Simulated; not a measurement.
C₂H₈BrNO₂Si (`CN(C)[Si](O)(O)Br`). Charge 0, multiplicity 1.

Cartesian coordinates in Å:
```
C 0.7322 0.9770 1.2411
N 0.1914 0.4535 0.0069
C -0.3603 1.4691 -0.8616
Si -0.1449 -1.1815 -0.2016
O -0.2436 -1.4685 -1.8017
O 0.9929 -2.0296 0.5976
Br -2.1183 -1.8778 0.6526
H 1.5274 1.7008 1.0279
H -0.0363 1.4877 1.8367
H 1.1600 0.1745 1.8412
H -0.7251 1.0235 -1.7865
H 0.4109 2.2036 -1.1212
H -1.1890 2.0068 -0.3818
H -0.9001 -2.1071 -2.0839
H 0.7029 -2.8319 1.0342
```

(1) What are the harmonic wavenumbers in cm⁻¹ at PBE0-D4/def2-TZVP (finite differences of forces, unscaled)? (An estimate is asked.)

(2) Is this a minimum?

(3) Give the ideal-gas thermochemistry at 298.15 K and 1 bar (rigid rotor, harmonic oscillator; point group Cs, symmetry number 1).

(4) Rotational constants (cm⁻¹)?

Answers

(1) Computed: 54, 79, 147, 189, 198, 207, 244, 260, 292, 295, 321, 384, 390, 434, 689, 826, 845, 923, 995, 1050, 1097, 1123, 1175, 1236, 1350, 1442, 1469, 1478, 1488, 1498, 1524, 3002, 3006, 3052, 3059, 3147, 3147, 3925, 3927.

(2) Yes, all 39 modes are real.

(3) Zero-point energy 298.9 kJ/mol; H(298) − E = 328.7 kJ/mol; entropy 421.6 J/(mol·K), of which translation 174.0, rotation 124.0, vibration 123.6; G(298) − E = 203.0 kJ/mol. Modes under 100 cm⁻¹ are hindered rotations or soft bends, so the harmonic entropy is rough.

(4) 0.06569, 0.03158, 0.03036.

Wall times of runs on this molecule (15 atoms): PBE0-D4/def2-TZVP relaxation, 14 s; PBE0-D4/def2-TZVP vibrational analysis, 2.9 min. They ran on one NVIDIA H100 GPU, with 3 threads (processor not recorded). Some GPUs were shared with other jobs. The program was a development build.
